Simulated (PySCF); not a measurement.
Point-charge models of Hf(C5H4CN)Cl3, `N#C[c-]12->[Hf+]345([Cl])([Cl])([Cl])<-[cH]([cH]->3[cH]->41)[cH]->52` against its computed dipole.

Coordinates (PBE0-D3(BJ)/def2-SVP, Å) and charges (e) from the PBE0/pcSseg-1 (def2-TZVP on Hf) density (PySCF):

```json
{"atom": "Hf1", "x": "-0.041", "y": "0.203", "z": "-1.439", "Mulliken": "+0.9060", "ESP-fitted": "+0.5309"}
{"atom": "C2", "x": "0.441", "y": "-0.777", "z": "0.826", "Mulliken": "-0.3197", "ESP-fitted": "-0.0346"}
{"atom": "C3", "x": "1.205", "y": "-1.977", "z": "0.893", "Mulliken": "+0.2181", "ESP-fitted": "+0.3377"}
{"atom": "N4", "x": "1.824", "y": "-2.954", "z": "0.959", "Mulliken": "-0.2192", "ESP-fitted": "-0.4042"}
{"atom": "C5", "x": "-0.979", "y": "-0.695", "z": "0.719", "Mulliken": "-0.0259", "ESP-fitted": "-0.1101"}
{"atom": "C6", "x": "-1.322", "y": "0.671", "z": "0.667", "Mulliken": "-0.0810", "ESP-fitted": "-0.1647"}
{"atom": "C7", "x": "-0.128", "y": "1.437", "z": "0.748", "Mulliken": "-0.0779", "ESP-fitted": "-0.1370"}
{"atom": "C8", "x": "0.962", "y": "0.550", "z": "0.849", "Mulliken": "-0.0262", "ESP-fitted": "-0.1180"}
{"atom": "H9", "x": "-1.658", "y": "-1.544", "z": "0.674", "Mulliken": "+0.1168", "ESP-fitted": "+0.1708"}
{"atom": "H10", "x": "-2.330", "y": "1.072", "z": "0.565", "Mulliken": "+0.1288", "ESP-fitted": "+0.1810"}
{"atom": "H11", "x": "-0.065", "y": "2.524", "z": "0.719", "Mulliken": "+0.1288", "ESP-fitted": "+0.1742"}
{"atom": "H12", "x": "2.017", "y": "0.812", "z": "0.919", "Mulliken": "+0.1162", "ESP-fitted": "+0.1699"}
{"atom": "Cl13", "x": "2.180", "y": "0.205", "z": "-2.194", "Mulliken": "-0.2858", "ESP-fitted": "-0.1927"}
{"atom": "Cl14", "x": "-1.068", "y": "2.059", "z": "-2.438", "Mulliken": "-0.2934", "ESP-fitted": "-0.2092"}
{"atom": "Cl15", "x": "-1.068", "y": "-1.662", "z": "-2.423", "Mulliken": "-0.2858", "ESP-fitted": "-0.1941"}
```

Problem. Compute μ = Σ q r for each scheme (1 e·Å = 4.803 D) and compare with the dipole of the full density.

Solution. The full density gives (-2.40, 3.48, 2.98) D, 5.18 D in size; dipole vectors point from the negative to the positive end.

```json
{"scheme": "Mulliken", "μx": "-2.26", "μy": "3.24", "μz": "3.12", "size (D)": "5.03", "share of the full size (%)": "97", "angle to the full dipole (°)": "3"}
{"scheme": "ESP-fitted", "μx": "-2.41", "μy": "3.48", "μz": "3.03", "size (D)": "5.21", "share of the full size (%)": "101", "angle to the full dipole (°)": "0"}
```

Problem. Which set comes closest?

Solution. Length of the difference vector: ESP-fitted 0.05 D, Mulliken 0.31 D. Closest: ESP-fitted. 

Problem. With the origin at the mean of the coordinates, (-0.002, -0.005, 0.003) Å, which are the largest single terms, by size, of the Mulliken dipole along the direction of the full one?

Solution. Cl13 +2.93, Hf1 -2.93, Cl15 +2.77, N4 +2.40, C3 -1.44 D; all 15 atoms together +5.03 D. The single terms depend on the origin, their sum doesn't.

Problem. Give the size of the full dipole in other units.

Solution. 5.18 D = 2.036 au = 1.077 e·Å = 17.26 × 10⁻³⁰ C·m.

Geometry: PBE0-D3(BJ)/def2-SVP; no solvent, vibrations or thermal averaging. Atoms past krypton carry effective core potentials; spin–orbit coupling is left out.

The run behind these numbers computed NMR shieldings as well. Time: 2.1 min (with the writing of density and orbital grids); peak memory 1.4 GiB. Hardware: AMD EPYC, one thread, no GPU, on a shared host.
